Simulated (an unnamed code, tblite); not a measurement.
Forces on WO2(CH3)2 (C₂H₆O₂W) at its PBE0-D4/def2-SVP geometry. Total charge 0; singlet.

In the def2 sets W takes a core potential; there is no spin–orbit coupling. The xTB rows come from tblite. Correlated methods freeze 4 core orbitals; core or outer-core shells of W are correlated, in sets that lack core-valence functions. At PBE-QIDH/def2-TZVP the test of the restricted singlet for broken spin symmetry was undecided.

GFN1-xTB (tblite), largest force 0.69 eV/Å:

```xyz
11
positions Å, forces eV/Å
W    -0.592    0.148    0.496   -0.524    0.129    0.434
O    -0.933   -0.744    1.905    0.352   -0.040   -0.353
O    -1.725    1.406    0.319    0.395   -0.146   -0.270
C    -0.761   -1.139   -1.165   -0.308   -0.120    0.002
H    -1.764   -1.587   -1.245    0.325   -0.011   -0.187
H    -0.026   -1.958   -1.073   -0.234    0.234   -0.101
H    -0.563   -0.575   -2.094   -0.051   -0.237    0.243
C     1.326    0.998    0.692   -0.009    0.200    0.263
H     1.570    1.572   -0.219   -0.003   -0.176    0.301
H     2.075    0.198    0.831   -0.171    0.294   -0.058
H     1.393    1.682    1.554    0.226   -0.128   -0.274
```

GFN2-xTB (tblite), largest force 2.88 eV/Å:

```
W -2.175 0.540 1.816
O 0.409 -0.041 -0.416
O 0.464 -0.176 -0.312
C 0.044 -0.085 -0.132
H 0.090 -0.127 -0.221
H 0.013 -0.280 -0.302
H -0.018 -0.207 -0.352
C 0.155 0.036 -0.035
H 0.368 0.183 -0.015
H 0.389 0.116 0.040
H 0.260 0.039 -0.071
```

PBE-QIDH/def2-TZVP (unnamed code), largest force 0.43 eV/Å:

```
W 0.208 -0.054 -0.180
O -0.068 -0.085 0.172
O -0.146 0.139 0.011
C -0.051 -0.270 -0.335
H 0.390 0.167 0.023
H -0.278 0.309 -0.046
H -0.069 -0.221 0.348
C 0.388 0.188 0.054
H -0.082 -0.220 0.349
H -0.277 0.308 -0.059
H -0.015 -0.261 -0.336
```

Wall times with 11 atoms in the input: unnamed code, 6.5 s on 4 threads, on Intel Xeon 6975P-C. The times give a sense of scale. The hosts were shared, so the times are rough. The unnamed code was a development build.
